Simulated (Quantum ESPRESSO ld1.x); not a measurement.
Results of a calculation; reference values are marked as such.
Species: Cf36+. Configuration: [Kr] 4d10 4f14 5s2.

Code: ld1.x of Quantum ESPRESSO 7.5. Model: scalar-relativistic Kohn-Sham, revPBE, spin-unpolarised, spherical densities, point nucleus.

Energy parts (hartree):
total: -32319.534
kinetic: 39382.543
electron-nucleus: -80272.542
Hartree: 9054.865
exchange-correlation: -484.401

Orbitals (lengths in bohr, moments of r in powers of bohr; r(90%) holds 90 % of the orbital's charge):
orbital  occ.  eigenvalue (hartree)       <r^4>  <1/r>  r(90%)
1s          2              -5035.94   1.378e-07  139.0  0.0231
2s          2              -1000.02  0.00001824  32.77  0.0813
2p          6              -817.537  0.00001790  26.22  0.0808
3s          2              -288.582   0.0006384  12.00   0.197
3p          6              -238.659   0.0008037  10.19   0.209
3d         10              -200.059   0.0006234  9.380   0.197
4s          2              -105.734     0.01203  5.303   0.408
4p          6              -89.2666     0.01693  4.592   0.445
4d         10              -74.4098     0.01995  4.171   0.466
4f         14              -59.3804     0.01857  3.861   0.461
5s          2              -51.8322      0.1434  2.681   0.753

The highest occupied level is 5s at -1410.4 eV. The density falls to 0.001 e/bohr^3 at r = 1.17 bohr. Summed over all electrons, <r^2> = 4.513 bohr^2, which gives a Langevin (diamagnetic) susceptibility term of -3.57 x 10^-6 cm^3/mol. For comparison, the ionisation energy in NIST's Atomic Spectra Database is 1420 eV (theoretical). In exact Kohn-Sham theory the highest level is minus the ionisation energy, but local and semilocal functionals leave it too shallow, through self-interaction and a potential that decays too fast; potentials with the right tail come closer.

Beside tabulated values, note that scalar-relativistic runs lack spin-orbit coupling.

Cost: the run behind this took 0.73 s of wall time on one thread of Intel Xeon at 2.6 GHz. The host was shared with other jobs.
